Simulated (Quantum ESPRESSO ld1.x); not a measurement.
The numbers below are computed, except where a source is named.
Task: A nucleus of charge 96.8 with 96 electrons, configuration [Rn] 5f9 7s1. Level of theory: scalar-relativistic Kohn-Sham, LDA (Slater exchange, Perdew-Zunger correlation), spin-polarised, spherical densities, point nucleus; open shells are filled with parallel spins first (ld1.x of Quantum ESPRESSO 7.5). Some entries of the table are withheld. Estimate them.

orbital  occ.  eigenvalue (hartree)  r(max) (bohr)
1s up       1              -4836.05         0.0074
1s down     1              -4836.05         0.0074
2s up       1              -922.364          0.045
2s down     1              -922.362          0.045
2p up       3              -750.929          0.039
2p down     3              -750.927          0.039
3s up       1              -236.713          0.126
3s down     1              -236.693          0.126
3p up       3              -189.751          0.131
3p down     3              -189.729          0.131
3d up       5              -152.396          0.107
3d down     5              -152.379          0.107
4s up       1              -62.1322          0.281
4s down     1              -62.1168          0.281
4p up       3              -46.8388          0.302
4p down     3              -46.8245          0.302
4d up       5              -32.6399          0.305
4d down     5              -32.6242          0.305
4f up       7              -17.9818          0.262
4f down     7              -17.9600          0.262
5s up       1              -14.2260          0.578
5s down     1              -14.1603          0.573
5p up       3              -9.37482          0.641
5p down     3              -9.29304          0.641
5d up       5              -4.60660          0.723
5d down     5              -4.51169          0.717
6s up       1              -2.18908           1.22
6s down     1              -2.10102           1.22
6p up       3                   (1)            (2)
6p down     3                   (3)            (4)
5f up       7                   (5)          0.904
7s up       1              -0.31188           3.18
7s down     0              -0.27637           3.23
5f down     2                   (6)          0.904

Result: 
(1) 6p up eigenvalue (hartree): -1.06541
(2) 6p up r(max) (bohr): 1.47
(3) 6p down eigenvalue (hartree): -0.99827
(4) 6p down r(max) (bohr): 1.48
(5) 5f up eigenvalue (hartree): -0.32327
(6) 5f down eigenvalue (hartree): -0.23235

Cost: the calculation behind this took 2.6 s on one thread (processor not recorded).
